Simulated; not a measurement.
Values are calculated unless marked as measured or tabulated.
Problem. Coulomb parameter of the 5d shell of the hafnium ion Hf+ in the model configuration [Xe] 4f14 5d2 6s1, as a second difference U = [E(n + 0.5) + E(n - 0.5) - 2 E(n)] / (0.5)^2 with all orbitals relaxed. "Bare": the charge of the atom changes with n. "Screened": the 6s shell takes up the change at fixed total charge, which measures U(5d,5d) + U(6s,6s) - 2 U(5d,6s). Code: a radial shooting solver on a logarithmic mesh with Libxc functionals. Model: scalar-relativistic Kohn-Sham, LDA (Slater exchange, Perdew-Wang correlation), spin-unpolarised, spherical densities, finite nucleus; Fermi nuclear charge, rms radius 5.347 fm. Estimate both.

Solution. U(bare) = 8.473 eV, U(screened by 6s) = 0.567 eV, against the Slater integral F0(5d,5d) = 10.937 eV with frozen orbitals.

Time and hardware: 5 timed runs behind this took 0.2 to 0.23 s of wall time each (median 0.22 s), on one thread (processor not recorded).
